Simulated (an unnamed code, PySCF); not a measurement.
Donor–acceptor adduct: BFH2 (SMILES BF) (first 4 atoms) with H2O (SMILES O); geometry from B3LYP-D3(BJ)/def2-TZVP, rigid monomers moved along the line of their centres of mass till B1···O5 is 1.61 Å.
(charge 0, multiplicity 1):
```tsv
atom	x (Å)	y (Å)	z (Å)
B	-0.3208	0.5431	1.3224
F	-0.5859	-0.6921	0.7760
H	0.7139	1.0478	0.9814
H	-1.2811	1.2327	1.5314
O	0.0520	0.0933	2.8262
H	0.7968	-0.5241	2.8001
H	-0.6959	-0.3846	3.2119
```

Counterpoise-corrected where a basis set is named; no monomer relaxation.

Correlated levels freeze the cores. CBS: X⁻³ extrapolation of the correlation energy, Hartree–Fock from the larger set.

The values were computed with the unnamed code (Gaussian orbitals); PySCF for the dispersion terms. Each number belongs to the level named beside it.

The comparison value is -15.42 kcal/mol (CCSD(T)/CBS(aug-cc-pVDZ, aug-cc-pVTZ)). It is a level with limits of its own, not the exact answer.

Order these levels by how close they come to the comparison value for the interaction energy, closest first: PBE0-D4/def2-TZVPPD, PBE-D4/def2-TZVPPD, wB97M-V/def2-TZVPPD. Give each level's value less the comparison value.

PBE-D4/def2-TZVPPD (-0.03 kcal/mol), wB97M-V/def2-TZVPPD (-0.66 kcal/mol), PBE0-D4/def2-TZVPPD (-2.28 kcal/mol)

The unnamed code is a program for electronic structure.
